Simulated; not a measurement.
Tetramethylammonium salts: PBE0-D4/def2-TZVP single points on relaxed structures, gas phase. Core potentials for Sb, no spin–orbit coupling. Binding counts from free atoms in the multiplicity of their measured ground term, without zero-point energy. The structures are stationary points that may keep the symmetry of their start.

| species | atoms | state | geometry | HOMO (eV) | LUMO (eV) | gap (eV) | binding per atom (eV) | point group (within 0.1 Å) |
| --- | --- | --- | --- | --- | --- | --- | --- | --- |
| tetramethylammonium chloride (C4H12ClN) | 18 | singlet | PBE-D4/def2-SVP | -5.69 | -0.06 | 5.63 | 3.75 | C3v |
| tetramethylammonium hexafluoroantimonate (C4H12F6NSb) | 24 | singlet | PBE-D4/def2-SVP | -10.12 | -1.87 | 8.24 | 3.77 | C3v |
| tetramethylammonium benzoate (C11H17NO2) | 31 | singlet | PBE-D4/def2-SVP | -6.04 | -0.05 | 5.99 | 4.51 | Cs |

The gap (eV) runs from 5.63 (tetramethylammonium chloride) to 8.24 (tetramethylammonium hexafluoroantimonate).

Cost: 8 of the runs behind this (inputs of 18 to 31 atoms) took 4.9 to 75 s of wall time each (median 30 s), on 4 threads of Arm Neoverse V1 or Arm Neoverse V2. The hosts were shared, so the times are rough. The program was a development build.
